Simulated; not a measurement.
Isoelectronic series with 76 electrons, all held in the configuration [Xe] 4f14 5d8, which need not be the ground one along the series. Calculated with a radial shooting solver on a logarithmic mesh with Libxc functionals: scalar-relativistic Kohn-Sham, r2SCAN, spin-polarised, spherical densities, finite nucleus; open shells are filled with parallel spins first (spin-orbit coupling, left out, can overturn this in heavy ions); meta-GGA in the generalised Kohn-Sham scheme; Fermi nuclear charge, rms radius of each element as measured or else 0.836 A^(1/3) + 0.57 fm. Total energies (hartree) and orbital eigenvalues (Ry):

ion	E (hartree)	5d down	5d up
No26+	-36290.3511	-56.03382	-56.34247
Lr27+	-37214.5729	-59.41960	-59.73494
Rf28+	-38155.7632	-62.89181	-63.21382
Db29+	-39113.7913	-66.45041	-66.77908
Sg30+	-40089.0041	-70.09534	-70.43064
Bh31+	-41081.7668	-73.82654	-74.16847
Hs32+	-42092.7312	-77.64395	-77.99251
Mt33+	-43120.7701	-81.54772	-81.90289
Ds34+	-44167.8621	-85.53767	-85.89945
Rg35+	-45234.9023	-89.61377	-89.98215
Cn36+	-46321.0728	-93.77615	-94.15113
Fl38+	-48554.4333	-102.3597	-102.7479
Mc39+	-49703.2223	-106.7810	-107.1757

Time and hardware: 13 timed runs behind this took 0.29 to 0.35 s of wall time each (median 0.31 s), on one thread (processor not recorded).
